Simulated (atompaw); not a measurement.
LDA (PW92) PAW (atompaw) dataset for Ga (Z = 31), scalar-relativistic all-electron reference.

atompaw 4.2.0.5 was run on this input:

```
Ga 31
LDA-PW scalarrelativistic loggrid 1500 logderivrange -3 5 201
4 4 3 0 0 0
4 1 1
0 0 0
c
c
c
v
c
c
v
c
1
2.00 1.45 1.80 1.20
y
3.25
n
y
3.75
n
custom rrkj vanderbiltortho besselshape
2 0 troulliermartins
2.00
2.00
2.00
2.00
PWSCFOUT
UPFDX 0.0125d0 UPFXMIN -7.d0 UPFZMESH 31.d0
END
```

Command:

```bash
atompaw < Ga.input > Ga.log
```

The program printed (summary file):

```
[... start of the log left out ...]
   4  1      1.0000000E+00 -2.0087905E-01

 Total energy
   Total                    :    -3882.24393083122413
   Valence                  :     -147.51417391900574

 PAW parameters:
       lmax =            1
         rc =    2.0001562672745261
        irc =         1061
   rc_shape =    1.4533653310352257
    rc_vloc =    1.8082901100062492
    rc_core =    1.2080292778029880
   Vloc: Norm-conserving Troullier-Martins with l= 2;e=   0.0000E+00
   Projector type: RRKJ pseudization + Vanderbilt ortho.
   Bessel compensation charge shape zeroed at   1.4534E+00

 Number of basis functions     4
 No.   n  nodes  l      Energy         Cp coeff         Occ
  1    4    3    0   -0.6740013E+00 -0.1338427E+01  0.2000000E+01
  2  999    4    0    0.3250000E+01  0.3034299E-01  0.0000000E+00
  3    4    2    1   -0.2008790E+00  0.2469173E+02  0.1000000E+01
  4  999    3    1    0.3750000E+01  0.5982779E-01  0.0000000E+00

 Eigenvalues of overlap operator (in the basis of projectors):
    1       -8.70057486E+03
    2       -8.17327886E-02
    3        2.60361762E-02
    4        4.55484348E+01

The overlap operator has at least one negative eigenvalue!
It might be not positive definite...
Program is stopping.
This probably means that your projectors are too similar
or that your PAW basis is incomplete.
Advice: try to change your input parameters (f.i. : reference energies).
```

The run stopped because the overlap operator built from these waves and projectors is not positive definite.

The run took about 11 s on one core of a shared server CPU.
